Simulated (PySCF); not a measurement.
Method: PBE-D3(BJ)/def2-TZVP // r2SCAN-D4/def2-SVP (PySCF). Gas-phase values, no solvent. One relaxed conformer stands for a flexible species; it need not be the lowest. 

Reference species: [W(F)6] (neutral, multiplicity 1).

```yaml
mean_distance_from_the_central_atom_to_its_bonded_neighbours: 1.848 Å
charge on the central atom (Mulliken): 1.54 e
```

Changed species: [W(F)4(CH3)2] (2 of 6 F replaced by CH3; the reference has 0 of 6 F replaced by CH3).

Q: What does the change do to the mean distance from the central atom to its bonded neighbours and charge on the central atom (Mulliken)?

A: the mean distance from the central atom to its bonded neighbours goes up by 0.111 Å, to 1.959 Å; the charge on the central atom (Mulliken) decreases by 0.25 e, to 1.29 e.
